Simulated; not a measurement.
Question: Valence configurations of neutral uranium (all share [Rn]). All-electron calculation, Dirac Kohn-Sham, PBEsol, spin-unpolarised, spherical densities, finite nucleus; open shells fill j = l - 1/2 first; Fermi nuclear charge, rms radius 5.8571 fm. Program: a radial shooting solver on a logarithmic mesh with Libxc functionals. Order these by energy: 5f3 7s2 7p1; 5f3 6d1 7s1 7p1; 5f3 6d2 7s1; 5f4 6d1 7p1; 5f1 6d1 7p4; 5f2.5 6d1.5 7s2; 5f4 6d1 7s1; 5f1 6d1 7s2 7p2; 5f3 6d1 7s2.

Answer: From the lowest, in eV above it: 5f3 6d1 7s2 0.000; 5f2.5 6d1.5 7s2 0.685; 5f3 7s2 7p1 1.339; 5f3 6d2 7s1 1.741; 5f4 6d1 7s1 2.124; 5f3 6d1 7s1 7p1 2.695; 5f4 6d1 7p1 4.458; 5f1 6d1 7s2 7p2 12.622; 5f1 6d1 7p4 22.496. NIST lists [Rn] 5f3 6d1 7s2 as the ground configuration; this level of theory agrees among the configurations tried. The energies are those of spherical spin-averaged densities, not of single terms. No valid solution was reached for [Rn] 5f5 6d1.

Time and hardware: 10 timed runs behind this (1 unconverged or failed) lasted 0.18 to 1.8 s of wall time each (median 0.2 s), on one thread (processor not recorded).
